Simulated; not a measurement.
```xyz
12

C    -1.604   -0.776    0.029
Si    0.244   -0.994    0.182
C     1.176    0.476   -0.479
C     1.042    1.697   -0.001
F     1.669    2.771   -0.426
F     0.247    2.034    0.993
H    -2.129   -1.651    0.420
H    -1.895   -0.640   -1.015
H    -1.936    0.099    0.593
H     0.608   -1.221    1.608
H     0.700   -2.171   -0.606
H     1.878    0.376   -1.299
```

Charge 0, multiplicity 1.

Problem. List the PBE/def2-TZVPP orbital energies in eV. (Best estimate.)

Solution. The calculation gave: Occupied: -1779.46, -661.37, -661.33, -273.52, -268.91, -268.62, -137.20, -93.95, -93.93, -93.91, -32.71, -31.03, -19.48, -17.35, -16.00, -14.57, -13.15, -12.97, -11.96, -10.82, -10.66, -10.28, -10.06, -9.92, -8.33, -8.12, -7.93, -6.42. Lowest empty: -1.16, 0.36, 0.42, 1.09, 1.24, 1.60, 1.92, 2.08.
